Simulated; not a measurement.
Q: Coulomb parameter of the 4d shell of the ruthenium ion Ru+ in the model configuration [Kr] 4d6 5s1, as a second difference U = [E(n + 1) + E(n - 1) - 2 E(n)] / (1)^2 with all orbitals relaxed. "Bare": the charge of the atom changes with n. "Screened": the 5s shell takes up the change at fixed total charge, which measures U(4d,4d) + U(5s,5s) - 2 U(4d,5s). Calculated with a radial shooting solver on a logarithmic mesh with Libxc functionals: scalar-relativistic Kohn-Sham, PBE, spin-unpolarised, spherical densities, finite nucleus; Fermi nuclear charge, rms radius 4.4809 fm. Estimate both.

A: U(bare) = 11.220 eV, U(screened by 5s) = 1.690 eV, against the Slater integral F0(4d,4d) = 15.827 eV with frozen orbitals.

Cost: 5 timed runs behind this needed 0.11 to 0.12 s of wall time each (median 0.11 s), on one thread (processor not recorded).
